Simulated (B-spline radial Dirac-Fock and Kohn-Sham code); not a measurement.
# Conversion-electron coefficients: Am, 50 keV

Z = 95 (americium), transition energy 50 keV. These are calculated numbers from a radial atomic solver; the model is a Dirac-Hartree-Slater potential of the neutral atom with a Latter tail (no hole, which puts coefficients of high multipoles low close above an edge), finite nucleus with surface currents. The K shell is not open to conversion at this energy. Subshells that would emit electrons below 1 keV are left out.

| subshell | electron energy (keV) | E1 | E3 | M3 | M4 | M5 |
| --- | --- | --- | --- | --- | --- | --- |
| L1 | 26.19 | 0.188 | 215 | 13400 | 130000 | 1.14e+06 |
| L2 | 27.05 | 0.217 | 8460 | 919 | 9920 | 100000 |
| L3 | 31.49 | 0.226 | 6350 | 62000 | 2.15e+06 | 4.51e+07 |
| M1 | 43.87 | 0.0467 | 91.1 | 5530 | 89700 | 1.39e+06 |
| M2 | 44.26 | 0.0446 | 2930 | 463 | 7790 | 126000 |
| M3 | 45.30 | 0.0500 | 2070 | 20900 | 952000 | 2.88e+07 |
| M4 | 45.90 | 0.00855 | 185 | 295 | 15600 | 579000 |
| M5 | 46.11 | 0.00975 | 306 | 424 | 155000 | 1.27e+07 |
| total |  | 0.846 | 22700 | 114000 | 4.00e+06 | 1.09e+08 |

Question: For a pure M3 transition, what fraction of decays emits a photon?

Answer: 1/(1 + α) = 8.74e-06 with the total α = 114000; the total includes the outer subshells that are not listed.
